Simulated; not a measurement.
Q: Cn I, configuration [Rn] 5f14 6d10 7s2 (a chosen configuration; the ground configuration is not known). All-electron calculation, scalar-relativistic Kohn-Sham, PBE, spin-unpolarised, spherical densities, point nucleus. Program: a radial shooting solver on a logarithmic mesh with Libxc functionals. Some entries of the table are withheld. Estimate them.

| orbital | occ. | eigenvalue (eV) | r(max) (bohr) |
|---|---|---|---|
| 1s | 2 | (1) | 0.005187 |
| 2s | 2 | (2) | 0.03401 |
| 2p | 6 | -29378.76 | 0.03185 |
| 3s | 2 | -10562.39 | 0.09875 |
| 3p | 6 | -7878.048 | 0.1080 |
| 3d | 10 | -6302.182 | 0.08952 |
| 4s | 2 | -3010.380 | 0.2192 |
| 4p | 6 | (3) | 0.2468 |
| 4d | 10 | -1545.250 | 0.2496 |
| 4f | 14 | -988.5792 | 0.2103 |
| 5s | 2 | -776.4098 | 0.4372 |
| 5p | 6 | (4) | 0.5035 |
| 5d | 10 | -271.5873 | (5) |
| 6s | 2 | -137.4061 | 0.8672 |
| 5f | 14 | -72.3607 | 0.6127 |
| 6p | 6 | (6) | 1.061 |
| 7s | 2 | -9.4426 | 2.055 |
| 6d | 10 | -8.0160 | 1.392 |

A: 
(1) 1s eigenvalue (eV): -193798.9
(2) 2s eigenvalue (eV): -39466.92
(3) 4p eigenvalue (eV): -2144.775
(4) 5p eigenvalue (eV): -489.5507
(5) 5d r(max) (bohr): 0.5538
(6) 6p eigenvalue (eV): -61.0169

Timing: the run behind this took 0.23 s (wall time) on one thread (processor not recorded).
